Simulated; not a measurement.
Reactions of C2H8BClSi, SMILES `BC[SiH](C)Cl`.

Calculated with an electronic-structure code (gas phase, PBE0-D4/def2-TZVP geometries, no zero-point term in ΔE). CCSD(T)/CBS adds triple-zeta CCSD(T) − MP2 to the extrapolated MP2 energy (def2 sets, frozen cores). This one scheme is used for every species. Functionals use def2-TZVPP. B3LYP here is the variant with VWN-RPA as its local correlation; programs differ in this. def2 core potentials past Kr. For Br, Ge, In, Sn outer-core shells are correlated without core-valence functions, which leaves a few kJ/mol of doubt a bond. Scalar relativity is left out up to krypton. One conformer a species, not always the lowest. Close contacts that the SMILES don't draw, and that count in the energies: O···B 1.65 Å in `BC(O)OC`.

```tsv
reaction	B3LYP-D4 (kJ/mol)	CCSD(T)/CBS(def2) (kJ/mol)
`BC[SiH](C)Cl` + `OC([SiH3])Br` → `C[SiH](Cl)Br` + `BCC(O)[SiH3]`	-68	-75
`BC[SiH](C)Cl` + `C#[C][Al]([F])[F]` → `BC[SiH](F)Cl` + `C#[C][Al]([CH3])[F]`	38	41
`BC[SiH](C)Cl` + `[F][GeH2][CH2]Cl` → `B[CH2][GeH2][F]` + `C[SiH](Cl)CCl`	-9	-10
`BC[SiH](C)Cl` + `N[SiH2][InH2]` → `B[SiH2][InH2]` + `C[SiH](Cl)CN`	144	140
`BC[SiH](C)Cl` + `[CH3][SnH]([SiH3])[Cl]` → `[BH2][SnH]([CH3])[SiH3]` + `C[SiH](Cl)CCl`	208	205
`BC[SiH](C)Cl` + `[CH3][AlH2]` → `B[CH2][AlH][CH3]` + `C[SiH2]Cl`	-20	-20
`BC[SiH](C)Cl` + H₂S → `C[SiH](S)Cl` + `BC`	-44	-42
`BC[SiH](C)Cl` + CH₃OH → `CO[SiH](C)Cl` + `BC`	-93	-87
`BC[SiH](C)Cl` + `COC(N)O` → `BC(O)OC` + `C[SiH](Cl)CN`	84	89
`BC[SiH](C)Cl` + `BF` → `C[SiH2]Cl` + `BCBF`	-4	-3
```

Largest T1 diagnostic: 0.015, for `B[SiH2][InH2]`.

Wall-clock times of runs on species here (3 to 14 atoms): PBE0-D4/def2-TZVPP single point (27 runs), 0.25 to 4.5 s each; B3LYP-D4/def2-TZVPP single point (27 runs), 0.25 to 8.6 s each; CCSD(T)/def2-TZVPP single point (27 runs), 0.3 s to 5.7 min each; PBE0-D4/def2-TZVP vibrational analysis (19 runs), 2.1 s to 3 min each. They ran on 2 to 4 threads of various AMD EPYC, Arm Neoverse and Intel Xeon processors (where recorded). Some hosts were shared with other jobs. The program was a development build.
